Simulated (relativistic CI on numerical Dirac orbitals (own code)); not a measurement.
Lr²⁺: what numerical and physical settings do to a radial Dirac CI calculation

Reference input:

```
atom Lr  Z=103  charge=2  electrons=101
nucleus A=266  rms_radius_fm=5.9465
hamiltonian dirac-coulomb  breit=on  qed=on  c_scale=1
orbitals kli  potential=per-configuration
slater_scale 1
correlation none
mixing on
grid step=0.0125 r_max=107.9
scf mixing=0.4 start=green max_iterations=150 tolerance=2e-08 node_fill=0.05
configurations
  [Rn] 5f14 7s
  [Rn] 5f14 6d
  [Rn] 5f14 7p
  [Rn] 5f14 7d
  [Rn] 5f14 7f
end
```

Computed lowest total energy -37607.69297 Ha, first excitation 17683.6 cm⁻¹, 66 SCF steps. Runs with settings changed; * marks those that are bad on purpose (the QED terms keep the true α when c is scaled):

```tsv
Changed	Outcome	Lowest level	ΔE (Ha)	First excitation (cm⁻¹)	SCF steps	Message
Breit term off, node fill of the KLI weights 0.5	converged	7s 2S_1/2	-57.1	16724.8	67	
Slater scale 1.2, end of the grid at 161.85 bohr, grid step 0.006	converged	7s 2S_1/2	-0.000304	17683.6	66	
SCF mixing 0.7, start potential bare	converged	7s 2S_1/2	5.18e-09	17683.6	84	
Breit term off, end of the grid at 53.95 bohr, speed of light × 10	converged	6d 2D_3/2	4040	66.8	62	
Slater scale -1 *	converged	7s 2S_1/2	0	17683.6	66	
node fill of the KLI weights 5 *	converged	7s 2S_1/2	1.22	13043.3	72
```

With so few configurations and no correlation, terms lie too far apart (by 10 to 50 % near neutrality), their order can be wrong, and levels of other configurations are missing.
